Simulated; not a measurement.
Calculated with an electronic-structure code (gas phase, PBE0-D4/def2-TZVP geometries, no zero-point term in ΔE). CCSD(T)/CBS adds triple-zeta CCSD(T) − MP2 to the extrapolated MP2 energy (def2 sets, frozen cores). DFT in def2-TZVPP. B3LYP here is the variant with VWN-RPA as its local correlation; programs differ in this. Each species was taken in one conformer, which may not be the lowest.

`[SiH3]OCS` + `CCB(O)S` → `CCB(S)O[SiH3]` + `OCS`  (ligand exchange at the Si–O bond)

`[SiH3]OCS`:

Cartesian coordinates in Å:
```
Si 0.147 0.108 -1.646
O 0.616 -0.039 -0.071
C -0.293 -0.283 0.966
S 0.520 -0.400 2.565
H 1.378 0.384 -2.419
H -0.828 1.223 -1.797
H -0.503 -1.144 -2.120
H -0.793 -1.251 0.838
H -1.059 0.497 1.007
H 0.815 0.905 2.677
```

`CCB(O)S`:

Z-matrix (Å, degrees):
```
C
C 1 1.524
H 1 1.092 2 111.2
H 1 1.092 2 111.2 3 -119.1
H 1 1.093 2 111.5 3 120.4
B 2 1.570 1 115.1 3 59.5
H 2 1.098 1 110.3 3 -177.8
H 2 1.098 1 110.3 3 -63.0
S 6 1.829 2 122.3 1 179.8
O 6 1.359 2 119.4 1 -0.2
H 9 1.341 6 96.6 2 -0.0
H 10 0.960 6 115.2 2 -180.0
```

`CCB(S)O[SiH3]`:

Cartesian coordinates in Å:
```
C -1.180 0.951 -1.516
C -0.144 -0.167 -1.516
B 0.461 -0.511 -0.106
S 1.731 -1.812 0.096
O 0.046 0.159 0.997
Si 0.330 0.186 2.620
H -0.755 1.883 -1.138
H -1.564 1.142 -2.521
H -2.029 0.704 -0.875
H 0.683 0.079 -2.194
H -0.575 -1.086 -1.934
H 1.788 -2.147 -1.202
H 1.399 -0.776 2.990
H -0.931 -0.168 3.313
H 0.740 1.563 2.987
```

`OCS`:

Cartesian coordinates in Å:
```
O 0.336 0.668 -0.993
C -0.205 -0.284 -0.112
S -0.678 0.489 1.436
H 0.613 0.211 -1.794
H -1.136 -0.719 -0.496
H 0.499 -1.096 0.090
H 0.570 0.732 1.868
```

```
             level  ΔE (kcal/mol)
            PBE-D4            1.3
          B3LYP-D4            0.4
     HF/def2-TZVPP            0.1
CCSD(T)/def2-TZVPP            0.6
     HF/def2-QZVPP            0.0
    MP2/def2-QZVPP            0.5
      HF/CBS(def2)           -0.1
     MP2/CBS(def2)            0.4
```

(1) What does CCSD(T)/CBS give? (Estimate.)

Largest T1 diagnostic among the species: 0.012.

Answers

(1) Computed: +0.3 kcal/mol. The listed levels differ from it by 1.0, 0.1, -0.2, 0.3, -0.3, 0.2, -0.4, 0.1 kcal/mol.

The D4 term adds −0.8 kcal/mol with B3LYP and −0.5 kcal/mol with PBE0; it sums over pairs of atoms, weighted by their polarisabilities, and B3LYP, whose exchange is more repulsive, gets the larger term.

CCSD(T)/CBS has its own doubt, a few kJ/mol and more with outer-core shells, so smaller differences from it don't rank the levels.

Wall times of runs on species here (7 to 15 atoms): PBE0-D4/def2-TZVPP single point (4 runs), 1.2 to 3.1 s each on 2 to 4 threads, plus one NVIDIA H100 GPU for one of the runs; B3LYP-D4/def2-TZVPP single point (4 runs), 1.6 to 5 s each on 2 to 4 threads, plus one NVIDIA H100 GPU for one of the runs; PBE0-D4/def2-TZVP relaxation (4 runs), 11 to 23 s each on 2 to 4 threads, plus one NVIDIA H100 GPU for one of the runs; PBE0-D4/def2-TZVP vibrational analysis (3 runs), 35 s to 3 min each on 2 to 4 threads. They ran on various AMD EPYC, Arm Neoverse and Intel Xeon processors. The hosts and some GPUs were shared, so the times are rough. The program was a development build.
